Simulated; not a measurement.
Question: These are the eigenvalues of the occupied orbitals of an atom or ion with whole-number occupations (eV). Method: Dirac Kohn-Sham, PBEsol, spin-unpolarised, spherical densities, finite nucleus; Fermi nuclear charge, rms radius of each element as measured or else 0.836 A^(1/3) + 0.57 fm; computed with a radial shooting solver on a logarithmic mesh with Libxc functionals.

1s1/2: -182135.8
2s1/2: -36668.29
2p1/2: -35713.92
2p3/2: -25934.69
3s1/2: -9764.993
3p1/2: -9295.893
3p3/2: -6942.216
3d3/2: -6200.791
3d5/2: -5789.018
4s1/2: -2751.720
4p1/2: -2522.869
4p3/2: -1857.498
4d3/2: -1499.208
4d5/2: -1389.592
4f5/2: -918.6477
4f7/2: -886.6523
5s1/2: -694.1157
5p1/2: -592.8441
5p3/2: -405.1805
5d3/2: -257.2106
5d5/2: -230.3615
6s1/2: -117.1323
6p1/2: -81.9229
5f5/2: -57.8793
5f7/2: -52.5189
6p3/2: -45.3602
7s1/2: -8.0699
6d3/2: -7.3407
6d5/2: -4.9235

Which element is it, and in what charge state? The configuration may be excited. Open shells, if any, are shared by 2j + 1.

Answer: Z = 110, darmstadtium, charge 0: Ds in [Rn] 5f14 6d9 7s1. The list shows which subshells hold electrons but not how many an open one holds; the 1s level, -6693.4 hartree, gives Z - s = 115.7 by -(Z - s)^2/2, which with screening and relativity narrows Z to a few neighbours, and the depths of the outer levels then fix element, charge and occupations together.

Cost: the run behind this took 0.2 s (wall time) on one thread of Arm Neoverse V2. The host was shared with other jobs, which can slow a run.
